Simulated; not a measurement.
Isolated molecules relaxed with PBE0-D4/def2-TZVP; ΔE leaves out vibrations. CCSD(T)/CBS adds triple-zeta CCSD(T) − MP2 to the extrapolated MP2 energy (def2 sets, frozen cores). Functionals use def2-TZVPP. B3LYP here is the variant with VWN-RPA as its local correlation; programs differ in this. For Ge outer-core shells are correlated without core-valence functions, which leaves a few kJ/mol of doubt a bond. Scalar relativity is left out up to krypton. One conformer a species, not always the lowest.

Consider the germylene loss: `CS[BH][GeH3]` → `BSC` + `[GeH2]`.

```json
{"level": "PBE-D4", "ΔE (kcal/mol)": "41.5", "difference from CCSD(T)/CBS": "0.2"}
{"level": "r2SCAN-D4", "ΔE (kcal/mol)": "44.3", "difference from CCSD(T)/CBS": "3.0"}
{"level": "PBE0-D4", "ΔE (kcal/mol)": "43.1", "difference from CCSD(T)/CBS": "1.8"}
{"level": "B3LYP-D4", "ΔE (kcal/mol)": "36.5", "difference from CCSD(T)/CBS": "-4.8"}
{"level": "ωB97X-V", "ΔE (kcal/mol)": "41.4", "difference from CCSD(T)/CBS": "0.1"}
{"level": "ωB97M-V", "ΔE (kcal/mol)": "38.0", "difference from CCSD(T)/CBS": "-3.3"}
{"level": "B2PLYP", "ΔE (kcal/mol)": "37.9", "difference from CCSD(T)/CBS": "-3.4"}
{"level": "PBE", "ΔE (kcal/mol)": "39.7", "difference from CCSD(T)/CBS": "-1.6"}
{"level": "r2SCAN", "ΔE (kcal/mol)": "43.8", "difference from CCSD(T)/CBS": "2.5"}
{"level": "PBE0", "ΔE (kcal/mol)": "41.5", "difference from CCSD(T)/CBS": "0.2"}
{"level": "B3LYP", "ΔE (kcal/mol)": "33.6", "difference from CCSD(T)/CBS": "-7.7"}
{"level": "HF/def2-TZVPP", "ΔE (kcal/mol)": "31.2", "difference from CCSD(T)/CBS": "-10.1"}
{"level": "MP2/def2-TZVPP", "ΔE (kcal/mol)": "45.2", "difference from CCSD(T)/CBS": "3.9"}
{"level": "SCS-MP2/def2-TZVPP", "ΔE (kcal/mol)": "41.1", "difference from CCSD(T)/CBS": "-0.2"}
{"level": "CCSD/def2-TZVPP", "ΔE (kcal/mol)": "40.2", "difference from CCSD(T)/CBS": "-1.1"}
{"level": "CCSD(T)/def2-TZVPP", "ΔE (kcal/mol)": "41.8", "difference from CCSD(T)/CBS": "0.5"}
{"level": "HF/def2-QZVPP", "ΔE (kcal/mol)": "30.8", "difference from CCSD(T)/CBS": "-10.5"}
{"level": "MP2/def2-QZVPP", "ΔE (kcal/mol)": "44.7", "difference from CCSD(T)/CBS": "3.4"}
{"level": "SCS-MP2/def2-QZVPP", "ΔE (kcal/mol)": "40.8", "difference from CCSD(T)/CBS": "-0.5"}
{"level": "HF/CBS(def2)", "ΔE (kcal/mol)": "30.7", "difference from CCSD(T)/CBS": "-10.6"}
{"level": "MP2/CBS(def2)", "ΔE (kcal/mol)": "44.6", "difference from CCSD(T)/CBS": "3.3"}
{"level": "CCSD/CBS(def2)", "ΔE (kcal/mol)": "39.7", "difference from CCSD(T)/CBS": "-1.6"}
{"level": "CCSD(T)/CBS", "ΔE (kcal/mol)": "41.3", "difference from CCSD(T)/CBS": "0"}
```

Largest T1 diagnostic among the species: 0.014.

The D4 term adds +2.9 kcal/mol with B3LYP and +1.6 kcal/mol with PBE0; it sums over pairs of atoms, weighted by their polarisabilities, and B3LYP, whose exchange is more repulsive, gets the larger term. In def2-TZVPP, CCSD(T) changes the Hartree–Fock value by +10.6 kcal/mol (the triples alone add +1.6 kcal/mol) and MP2 changes it by +14.0 kcal/mol.

CCSD(T)/CBS has its own doubt, a few kJ/mol and more with outer-core shells, so smaller differences from it don't rank the levels.

Wall-clock times of runs on species here (3 to 11 atoms): PBE-D4/def2-TZVPP single point (3 runs), 0.6 to 2.9 s each on 2 to 4 threads; B3LYP-D4/def2-TZVPP single point (3 runs), 0.7 to 6 s each on 2 to 4 threads; B97M-V/def2-TZVPP single point (2 runs), 1.7 to 5.5 s each on 2 threads; CCSD(T)/def2-QZVPP single point, 6.5 s on 2 threads; CCSD(T)/def2-TZVPP single point (3 runs), 1.2 s to 3.4 min each on 2 to 4 threads; PBE0-D4/def2-TZVP vibrational analysis (2 runs), 3 to 47 s each on 2 threads. The processor was Arm Neoverse V1 (where recorded). Some hosts were shared, and the program was a development build.
